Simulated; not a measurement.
Species: the einsteinium ion Es2+. Configuration: [Rn] 5f10 7p1 (not the ground configuration). Calculated with a radial shooting solver on a logarithmic mesh with Libxc functionals: scalar-relativistic Kohn-Sham, PBE, spin-polarised, spherical densities, finite nucleus; open shells are filled with parallel spins first (spin-orbit coupling, left out, can overturn this in heavy ions); Fermi nuclear charge, rms radius 5.85 fm (estimated from 0.836 A^(1/3) + 0.57 fm).

Unscreened Slater integrals over Kohn-Sham orbitals (hartree). They are taken over the spin-up orbitals. Empty in this configuration: 7s.

\begin{tabular}{lr}
integral & value \\ \hline
F0(7p,7p) & 0.22290 \\
F2(7p,7p) & 0.12467 \\
F0(7p,5f) & 0.28575 \\
F2(7p,5f) & 0.049027 \\
G2(7p,5f) & 0.012874 \\
G4(7p,5f) & 0.011559 \\
F0(7p,6p) & 0.27719 \\
F2(7p,6p) & 0.070567 \\
G0(7p,6p) & 0.012563 \\
G2(7p,6p) & 0.017554 \\
F0(7p,6s) & 0.28285 \\
G1(7p,6s) & 0.023079 \\
F0(7p,7s) & 0.24682 \\
G1(7p,7s) & 0.13905 \\
F0(5f,5f) & 0.83750 \\
F2(5f,5f) & 0.41554 \\
F4(5f,5f) & 0.27130 \\
F6(5f,5f) & 0.19921 \\
F0(5f,6p) & 0.65195 \\
F2(5f,6p) & 0.28369 \\
G2(5f,6p) & 0.18012 \\
G4(5f,6p) & 0.13387 \\
F0(5f,6s) & 0.75761 \\
G3(5f,6s) & 0.23271 \\
F0(5f,7s) & 0.36293 \\
G3(5f,7s) & 0.021109 \\
F0(6p,6p) & 0.57285 \\
F2(6p,6p) & 0.31360 \\
F0(6p,6s) & 0.62844 \\
G1(6p,6s) & 0.38483 \\
F0(6p,7s) & 0.34858 \\
G1(6p,7s) & 0.038657 \\
F0(6s,6s) & 0.71309 \\
F0(6s,7s) & 0.35788 \\
G0(6s,7s) & 0.015430 \\
F0(7s,7s) & 0.28807 \\
\end{tabular}

Derived for the open shells (J is the average intra-shell exchange parameter used in DFT+U). 5f: F4/F2 = 0.653, F6/F2 = 0.479, J = (286 F2 + 195 F4 + 250 F6)/6435 = 0.03443 hartree. 7p: J = F2/5 = 0.02493 hartree.

Run time: the calculation behind this took 0.37 s of wall time on one thread (processor not recorded).
